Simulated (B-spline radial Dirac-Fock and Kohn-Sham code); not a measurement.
# Photoemission from Pu at 8760 eV, detector at θ = 45°, φ = 0°

System: neutral plutonium, [Rn] 5f6 7s2. Method: Dirac-Hartree-Slater photoionisation with a Latter tail; cross sections with all multipoles, angular parameters from the dipole term and its interference with E2. Computed with a radial atomic solver. Thresholds are tabulated edges, those marked * orbital energies of the model. For linearly polarised light dσ/dΩ = σ/(4π) [1 + β P₂(cos θ) + (δ + γ cos²θ) sin θ cos φ], with θ from the polarisation vector and φ the angle between the beam and the projection of the electron momentum on the plane normal to the polarisation. The dipole factor is 1 + βP₂ and the non-dipole term is the rest of the bracket. Open shells are filled statistically over j.

```
subshell  threshold (eV)  σ (kb)     β      γ       δ  dipole factor  non-dipole term  dσ/dΩ (kb/sr)
      3s          5933.0    6.54  1.77   0.79  -0.005          1.441           +0.277          0.895
   3p1/2          5547.0    9.83  1.52   0.09   0.001          1.379           +0.034           1.11
   3p3/2          4563.0    20.3  1.60  -0.08   0.022          1.400           -0.014           2.24
   3d3/2          3970.0    18.3  1.30   0.49   0.125          1.324           +0.262           2.31
   3d5/2          3775.0    23.5  1.25   0.65   0.120          1.312           +0.314           3.04
      4s          1559.0    2.15  1.81   0.08  -0.007          1.452           +0.023          0.252
   4p1/2          1380.0    2.81  1.68   0.06  -0.011          1.419           +0.012          0.319
   4p3/2          1123.0    5.28  1.75   0.09   0.023          1.438           +0.048          0.624
   4d3/2           846.0    3.84  1.41   0.86   0.103          1.353           +0.379          0.529
   4d5/2           798.0    4.92  1.27   0.95   0.109          1.318           +0.414          0.678
   4f5/2           436.0   0.856  0.90   1.45   0.322          1.224           +0.740          0.134
   4f7/2           424.0    1.03  0.85   1.46   0.333          1.213           +0.751          0.161
      5s           350.0   0.584  1.81  -0.01  -0.008          1.453           -0.008         0.0671
   5p1/2           283.0   0.704  1.70   0.10  -0.011          1.424           +0.027         0.0813
   5p3/2           213.0    1.27  1.77   0.15   0.022          1.443           +0.069          0.153
   5d3/2           113.0   0.759  1.43   0.93   0.098          1.356           +0.398          0.106
   5d5/2           102.0   0.960  1.27   1.00   0.106          1.317           +0.430          0.133
   5f5/2           6.74*  0.0374  0.89   1.45   0.317          1.222           +0.737        0.00583
   5f7/2           5.56*  0.0435  0.84   1.46   0.328          1.211           +0.748        0.00678
      6s          52.59*   0.119  1.81  -0.03  -0.008          1.454           -0.015         0.0136
   6p1/2          33.38*   0.121  1.70   0.11  -0.011          1.425           +0.030         0.0140
   6p3/2          22.85*   0.194  1.78   0.16   0.022          1.445           +0.073         0.0235
      7s           5.21*  0.0101  1.82  -0.03  -0.008          1.454           -0.016        0.00116
```
